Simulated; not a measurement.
Coupled-cluster diagnostics for GaMe2(CCH) (C4H7Ga).

Geometry of the singlet (PBE0-D4/def2-SVP):

Cartesian coordinates in Å:
```
Ga -0.0289 0.0536 -0.0113
C -0.2320 0.5427 -1.9007
H 0.3499 1.4531 -2.1196
H -1.2841 0.7737 -2.1328
H 0.1112 -0.2582 -2.5705
C -0.6704 1.1562 1.4796
H -1.7712 1.2135 1.4593
H -0.2959 2.1886 1.3912
H -0.3623 0.7491 2.4528
C 0.8550 -1.6123 0.4038
C 1.4172 -2.6657 0.6606
H 1.9116 -3.5944 0.8875
```

Correlated methods freeze 13 core orbitals; core or outer-core shells of Ga are correlated, in sets that lack core-valence functions.

Question: Estimate the CCSD(T) correlation energy, the shares of MP2 and (T), T1 and the reference's ⟨S²⟩ for: charge 0, singlet, own geometry in def2-TZVP; and the rough time on 4 threads of Intel Xeon Platinum 8259CL on a shared host.

Answer: 
```csv
state,basis,correlation (eV),MP2 share (%),(T) share (%),T1,⟨S²⟩ (pure),wall time
"charge 0, singlet, own geometry",def2-TZVP,-25.659,92.2,4.4,0.012,0.00 (0.00),89 s
```
Customary marks for T1 are 0.02 (closed shells), 0.045 (open shells) and about 0.05 (3d metals). T1 stays under 0.02 throughout.
